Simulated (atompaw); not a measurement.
**Scattering properties, PAW (atompaw) potential for iron**

iron, PAW, made with atompaw 4.2.0.5 (PBEsol, scalar-relativistic). Core [Ar], reference 3d6 4s2 4p0. Waves: 4s (bound): rc 1.95 bohr; 4s channel at 0.25 Ry: rc 1.95 bohr; 4p (bound, empty): rc 2.15 bohr; 4p channel at 0.3 Ry: rc 2.15 bohr; 3d (bound): rc 2.15 bohr; 3d channel at -0.2 Ry: rc 2.15 bohr. Local part: vpsmatchnc scheme with l = 3 at 0 Ry, radius 2.05 bohr. Core correction: smooth core density matched at 1.80 bohr. Augmentation charge: besselshape compensation charge, radius 2.05 bohr; PAW radius 2.15 bohr; waves and projectors: custom polynom vanderbiltortho.

The phase is arctan(r·u′/u) with u = r·R(r), unwrapped; energies in Ry, scanned from -3 to 5 Ry. A pole is an energy at which the radial function vanishes at the test radius. The pseudo phase is shifted by a multiple of π to meet the all-electron one at the reference energy, and phase errors are pseudo minus all-electron; the curves can meet again beyond the range given. Levels narrower than the energy grid can be missing from the lists of poles.

| channel | radius (bohr) | reference energy (Ry) | poles, all-electron | poles, pseudo | unbroken range about the reference energy with phases within 0.05 rad | phase error 1 Ry above the reference energy (rad) |
| --- | --- | --- | --- | --- | --- | --- |
| s | 2.15 | -0.39 | 3.47 | 3.46 | the whole range | +0.000 |
| p | 2.15 | -0.10 | 4.70 | 4.74 | the whole range | +0.000 |
| d | 2.15 | -0.55 | -0.26 | -0.26 | below 2.3 | +0.000 |

Note: ghost states, extra bound levels that the all-electron valence spectrum of the same l lacks: s at -105.6 eV, p at -55.8 eV. A true bound ghost makes a file unfit for plane-wave use.

Phases in the d channel:

```tsv
E (Ry)	all-electron	pseudo
-3.00	1.305	1.306
-2.52	1.279	1.279
-2.04	1.239	1.240
-1.56	1.169	1.170
-1.08	0.976	0.976
-0.60	-0.813	-0.813
-0.12	-1.656	-1.656
0.36	-1.809	-1.809
0.84	-1.915	-1.914
1.32	-2.039	-2.035
1.80	-2.234	-2.223
2.28	-2.619	-2.575
2.76	-3.328	-3.221
3.24	-3.962	-3.863
3.72	-4.278	-4.208
4.20	-4.439	-4.384
4.68	-4.534	-4.487
```

Run time: the atompaw run behind this took 7.3 s (wall time) on one thread (processor not recorded).
